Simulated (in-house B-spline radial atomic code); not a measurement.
The outermost shell (largest non-relativistic mean radius) with and without relativity; Dirac values are averaged over j. Computed with a radial B-spline atomic code at the basis-set limit: non-relativistic Hartree-Fock and Dirac-Hartree-Fock, averages of the configuration (point nuclei without relativity, finite nuclei with it).

For ions that NIST doesn't list, the configuration is carried over from the isoelectronic series.

| ion | configuration | outermost shell | radius non-relativistic (bohr) | radius Dirac (bohr) | radius change (%) | level non-relativistic (eV) | level Dirac (eV) | spin-orbit splitting (eV) |
| --- | --- | --- | --- | --- | --- | --- | --- | --- |
| Ho4+ | [Xe] 4f9 | 5p | 1.4509 | 1.4115 | -2.7142 | -75.672 | -77.672 | 6.3363 |
| Db4+ | [Rn] 5f14 6d1 | 6d | 1.9145 | 1.9684 | 2.817 | -45.277 | -43.024 | 1.3767 |
| Mt4+ | [Rn] 5f14 6d5 | ? | ? | ? | ? | ? | ? | ? |
| Lv4+ | [Rn] 5f14 6d10 7s2 | ? | ? | ? | ? | ? | ? | ? |
| Og4+ | [Rn] 5f14 6d10 7s2 7p2 | 7p | 2.4347 | 2.2462 | -7.7418 | -43.763 | -47.431 | 14.022 |

Task: Fill in the row of Mt4+.

Result: outermost shell: 6d; radius non-relativistic (bohr): 1.6627; radius Dirac (bohr): 1.7004; radius change (%): 2.2625; level non-relativistic (eV): -54.164; level Dirac (eV): -51.588; spin-orbit splitting (eV): 2.6081.

Task: Fill in the row of Lv4+.

Result: outermost shell: 7s; radius non-relativistic (bohr): 2.377; radius Dirac (bohr): 1.8628; radius change (%): -21.632; level non-relativistic (eV): -45.700; level Dirac (eV): -61.267.

Run times: 10 timed runs behind this took 0.09 to 2.2 s of wall time each (median 0.82 s), on one thread (processor not recorded).
